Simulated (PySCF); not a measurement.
How do the members of this family differ from one of them?

PySCF, PBE0/def2-SVPD, density fitting, gas phase; each molecule at its own GFN2-xTB geometry, one conformer. Singlet excitations by full TDDFT with frozen cores and triplets by Tamm–Dancoff TDDFT. 

Torsions of the conformers computed, which needn't be the lowest (atom-mapped SMILES):
- `[CH3:1][C:2](=[O:3])[c:4]1[cH:5][n:6][n:7]([CH3:8])[n:9]1`: C1–C2–C4–C5 180°

Reference: `Cc1cnn(C)n1`, with HOMO energy -7.23 eV, LUMO energy 0.02 eV, lowest singlet excitation 6.37 eV, lowest triplet excitation 4.76 eV, mean polarisability 67.2 au and dipole moment 0.37 D.

Changes against it:

| molecule | Δ HOMO energy (eV) | Δ LUMO energy (eV) | Δ lowest singlet excitation (eV) | Δ lowest triplet excitation (eV) | Δ mean polarisability (au) | Δ dipole moment (D) |
| --- | --- | --- | --- | --- | --- | --- |
| CC(=O)c1cnn(C)n1 | -0.31 | -1.55 | -2.38 | -1.32 | +15.6 | +3.64 |
| Cc1nn(C)nc1F | -0.08 | -0.32 | -0.18 | -0.20 | +0.8 | +1.45 |
| Cc1nn(C)nc1C | +0.33 | +0.17 | -0.12 | -0.12 | +12.9 | -0.13 |
| Cc1nn(C)nc1[SiH3] | -0.03 | -0.15 | -0.11 | -0.04 | +27.9 | +0.35 |

Rows whose labels were lost:

| row | Δ HOMO energy (eV) | Δ LUMO energy (eV) | Δ lowest singlet excitation (eV) | Δ lowest triplet excitation (eV) | Δ mean polarisability (au) | Δ dipole moment (D) |
| --- | --- | --- | --- | --- | --- | --- |
| P | +0.30 | -0.67 | -0.84 | -0.78 | +25.4 | +0.48 |
| Q | +0.04 | -0.34 | -0.33 | -0.23 | +14.3 | +1.37 |
| R | -0.63 | -1.23 | -0.48 | -0.46 | +16.9 | +4.33 |

Q: Which row belongs to which of `C#Cc1nn(C)nc1C`, `Cc1nn(C)nc1C#N` and `Cc1nn(C)nc1Cl`?

A: P = `C#Cc1nn(C)nc1C`, Q = `Cc1nn(C)nc1Cl` and R = `Cc1nn(C)nc1C#N`. P and Q are told apart most clearly by the mean polarisability (+25.4 against +14.3 au); P and R are told apart most clearly by the dipole moment (+0.48 against +4.33 D); Q and R are told apart most clearly by the dipole moment (+1.37 against +4.33 D).

Cost: 8 timed runs behind this (TDDFT PBE0/def2-SVPD; inputs of 14 to 17 atoms) needed 35 s to 1.9 min of wall time each (median 57 s), on one thread of Arm Neoverse V1 or Arm Neoverse V2 (where recorded). Some hosts were shared with other jobs, which can slow a run.
